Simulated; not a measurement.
Fr50+, 37 electrons, occupied as [Kr] 4d1.

Method: scalar-relativistic Kohn-Sham, PBE, spin-polarised, spherical densities, finite nucleus; open shells are filled with parallel spins first (spin-orbit coupling, left out, can overturn this in heavy ions); Fermi nuclear charge, rms radius 5.6951 fm; computed with a radial shooting solver on a logarithmic mesh with Libxc functionals.

Energy parts (hartree):
part                       energy
total                 -22435.4868
kinetic                26072.9199
electron-nucleus      -52552.4711
Hartree                 4366.4825
exchange-correlation    -322.4181

Orbitals (lengths in bohr, moments of r in powers of bohr; r(max) is where P^2 peaks):
| orbital | occ. | eigenvalue (hartree) | <1/r> | <r> | r(max) | <r^2> |
|---|---|---|---|---|---|---|
| 1s up | 1 | -3819.005 | 111.3 | 0.01480 | 0.008955 | 0.0003057 |
| 1s down | 1 | -3819.005 | 111.3 | 0.01480 | 0.008955 | 0.0003057 |
| 2s up | 1 | -776.9899 | 26.23 | 0.06217 | 0.05252 | 0.004592 |
| 2s down | 1 | -776.9348 | 26.23 | 0.06217 | 0.05252 | 0.004592 |
| 2p up | 3 | -671.9779 | 22.52 | 0.05713 | 0.04425 | 0.003996 |
| 2p down | 3 | -671.9315 | 22.52 | 0.05713 | 0.04425 | 0.003995 |
| 3s up | 1 | -260.3214 | 9.837 | 0.1585 | 0.1474 | 0.02874 |
| 3s down | 1 | -260.2929 | 9.838 | 0.1585 | 0.1474 | 0.02873 |
| 3p up | 3 | -230.5045 | 8.786 | 0.1608 | 0.1485 | 0.02996 |
| 3p down | 3 | -230.4724 | 8.787 | 0.1608 | 0.1485 | 0.02994 |
| 3d up | 5 | -203.2494 | 8.200 | 0.1453 | 0.1207 | 0.02457 |
| 3d down | 5 | -203.2020 | 8.200 | 0.1453 | 0.1207 | 0.02457 |
| 4s up | 1 | -121.8104 | 4.739 | 0.3183 | 0.3136 | 0.1139 |
| 4s down | 1 | -121.6565 | 4.739 | 0.3183 | 0.3135 | 0.1140 |
| 4p up | 3 | -110.7794 | 4.334 | 0.3308 | 0.3265 | 0.1239 |
| 4p down | 3 | -110.6281 | 4.332 | 0.3309 | 0.3265 | 0.1239 |
| 4d up | 1 | -99.96662 | 4.053 | 0.3277 | 0.3200 | 0.1228 |
| 4d down | 0 | -99.81567 | 4.052 | 0.3278 | 0.3199 | 0.1229 |

The highest occupied level is 4d up at -2720.2 eV. Summed over all electrons, <r^2> = 1.611 bohr^2, which gives a Langevin (diamagnetic) susceptibility term of -1.28 x 10^-6 cm^3/mol. The electron density at the nucleus is 4.463e+06 e/bohr^3 (large components only). For comparison, the ionisation energy in NIST's Atomic Spectra Database is 2774 eV (theoretical). In exact Kohn-Sham theory the highest level is minus the ionisation energy, but local and semilocal functionals leave it too shallow, through self-interaction and a potential that decays too fast; potentials with the right tail come closer. The density falls to 0.001 e/bohr^3 at r = 0.87 bohr. Spin moment in Bohr magnetons: 1. The spin density at the nucleus is -27.39 e/bohr^3 (1s -2.32, 2s -23.10, 3s -4.13, 4s 2.17).

The calculation behind this took 0.2 s of wall time on one thread (processor not recorded).
